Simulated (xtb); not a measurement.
xtb input (GFN2-xTB):

```bash
xtb mol.xyz --gfn 2 --ohess tight --chrg -1 --uhf 1
```
mol.xyz:
```
2

Li    -0.02747732     0.00842170    -0.78793150
H      0.02220268    -0.02367337     0.77794163
```

Output:

```
           -------------------------------------------------
          |                Calculation Setup                |
           -------------------------------------------------

           -------------------------------------------------
          |                 G F N 2 - x T B                 |
           -------------------------------------------------

        Reference                      10.1021/acs.jctc.8b01176
      * Hamiltonian:
        H0-scaling (s, p, d)           1.850000    2.230000    2.230000
        zeta-weighting                 0.500000
      * Dispersion:
        s8                             2.700000
        a1                             0.520000
        a2                             5.000000
        s9                             5.000000
      * Repulsion:
        kExp                           1.500000    1.000000
        rExp                           1.000000
      * Coulomb:
        alpha                          2.000000
        third order                    shell-resolved
        anisotropic                    true
        a3                             3.000000
        a5                             4.000000
        cn-shift                       1.200000
        cn-exp                         4.000000
        max-rad                        5.000000

          ...................................................
          :                      SETUP                      :
          :.................................................:
          :  # basis functions                   5          :
          :  # atomic orbitals                   5          :
          :  # shells                            3          :
          :  # electrons                         3          :
          :  max. iterations                   250          :
          :  Hamiltonian                  GFN2-xTB          :
          :  restarted?                      false          :
          :  GBSA solvation                  false          :
          :  PC potential                    false          :
          :  electronic temp.          300.0000000     K    :
          :  accuracy                    1.0000000          :
          :  -> integral cutoff          0.2500000E+02      :
          :  -> integral neglect         0.1000000E-07      :
          :  -> SCF convergence          0.1000000E-05 Eh   :
          :  -> wf. convergence          0.1000000E-03 e    :
          :  Broyden damping             0.4000000          :
          :  net charge                         -1          :
          :  unpaired electrons                  1          :
          ...................................................

 iter      E             dE          RMSdq      gap      omega  full diag
   1     -0.8276214 -0.827621E+00  0.379E+01    2.29       0.0  T
   2     -0.8284615 -0.840128E-03  0.211E+01    2.18       1.0  T
   3     -0.8288354 -0.373957E-03  0.130E+00    2.01       1.0  T
   4     -0.8288541 -0.186415E-04  0.902E-01    2.03       1.0  T
   5     -0.8288551 -0.102516E-05  0.940E-02    2.06       1.0  T
   6     -0.8288551 -0.152009E-07  0.180E-02    2.06       3.9  T
[...]
largest (>0.10) Wiberg bond orders for each atom

 ---------------------------------------------------------------------------
     #   Z sym  total        # sym  WBO       # sym  WBO       # sym  WBO
 ---------------------------------------------------------------------------
     1   3 Li   0.393 --     2 H    0.393
     2   1 H    0.393 --     1 Li   0.393
 ---------------------------------------------------------------------------

Topologies differ in total number of bonds
Writing topology from bond orders to xtbtopo.mol

molecular dipole:
                 x           y           z       tot (Debye)
 q only:       -0.032       0.038      -1.158
   full:       -0.011       0.024      -0.482       1.227
molecular quadrupole (traceless):
                xx          xy          yy          xz          yz          zz
 q only:        2.178       0.005       2.180      -0.199       0.159      -4.358
  q+dip:        3.393       0.007       3.398      -0.320       0.220      -6.792
   full:        5.170       0.010       5.178      -0.489       0.329     -10.348

           -------------------------------------------------
          |                Geometry Summary                 |
           -------------------------------------------------

      molecular mass/u    :        7.9479774
   center of mass at/Å    :       -0.0288745       0.0093212      -0.8318780
  moments of inertia/u·Å² :        0.1091522E-17   0.4327176E+01   0.4327176E+01
rotational constants/cm⁻¹ :        0.1544415E+20   0.3895759E+01   0.3895759E+01

           -------------------------------------------------
          |               Frequency Printout                |
           -------------------------------------------------
 vibrational frequencies (cm⁻¹)
eigval :        0.00     0.00     0.00     0.00     0.00   899.40
 reduced masses (amu)
   1:  6.19   2:  6.19   3:  6.19   4:  1.76   5:  1.76   6:  1.76
 IR intensities (km·mol⁻¹)
   1:122.66   2:122.66   3:122.66   4:295.98   5:293.40   6:******
 Raman intensities (Ä⁴*amu⁻¹)
   1:  0.00   2:  0.00   3:  0.00   4:  0.00   5:  0.00   6:  0.00
 output can be read by thermo (or use thermo option).
Molecule has the following symmetry elements: (Cinf) (sigma)
It seems to be the Cinfv point group
Note: The following floating-point exceptions are signalling: IEEE_DENORMAL
normal termination of xtb
 writing <g98.out> molden fake output.
 recommended (thermochemical) frequency scaling factor: 1.0
           -------------------------------------------------
          |             Thermodynamic Functions             |
           -------------------------------------------------

cin symmetry found (for desy threshold:  0.10E+00) used in thermo

          ...................................................
          :                      SETUP                      :
          :.................................................:
          :  # frequencies                           1      :
          :  # imaginary freq.                       0      :
          :  linear?                              true      :
          :  only rotor calc.                    false      :
          :  symmetry                              cin      :
          :  rotational number                       1      :
          :  scaling factor                  1.0000000      :
          :  rotor cutoff                   50.0000000 cm⁻¹ :
          :  imag. cutoff                  -20.0000000 cm⁻¹ :
          :.................................................:

    mode    ω/cm⁻¹     T·S(HO)/kcal·mol⁻¹    T·S(FR)/kcal·mol⁻¹   T·S(vib)
   ------------------------------------------------------------------------
   ------------------------------------------------------------------------

   temp. (K)  partition function   enthalpy   heat capacity  entropy
                                   cal/mol     cal/K/mol   cal/K/mol   J/K/mol
 298.15  VIB   1.01                   33.960      0.501      0.140
         ROT   53.2                  592.502      1.987      9.884
         INT   53.9                  626.462      2.488     10.024
         TR   0.217E+26             1481.254      4.968     32.155
         TOT                        2107.7159     7.4563    42.1797   176.4801

       T/K    H(0)-H(T)+PV         H(T)/Eh          T*S/Eh         G(T)/Eh
   ------------------------------------------------------------------------
    298.15    0.335886E-02    0.540783E-02    0.200410E-01   -0.146331E-01
   ------------------------------------------------------------------------

         :::::::::::::::::::::::::::::::::::::::::::::::::::::
         ::                  THERMODYNAMIC                  ::
         :::::::::::::::::::::::::::::::::::::::::::::::::::::
         :: total free energy          -0.858209097490 Eh   ::
         ::.................................................::
         :: total energy               -0.843575970912 Eh   ::
         :: zero point energy           0.002048973235 Eh   ::
         :: G(RRHO) w/o ZPVE           -0.016682099813 Eh   ::
         :: G(RRHO) contrib.           -0.014633126578 Eh   ::
         :::::::::::::::::::::::::::::::::::::::::::::::::::::

optimized geometry written to: xtbopt.xyz

           -------------------------------------------------
          | TOTAL ENERGY               -0.843575970912 Eh   |
          | TOTAL ENTHALPY             -0.838168138652 Eh   |
          | TOTAL FREE ENERGY          -0.858209097490 Eh   |
          | GRADIENT NORM               0.000003014247 Eh/α |
          | HOMO-LUMO GAP               2.269354489133 eV   |
           -------------------------------------------------

------------------------------------------------------------------------
------------------------------------------------------------------------
 total:
 SCF:
 ANC optimizer:
 analytical hessian:
```
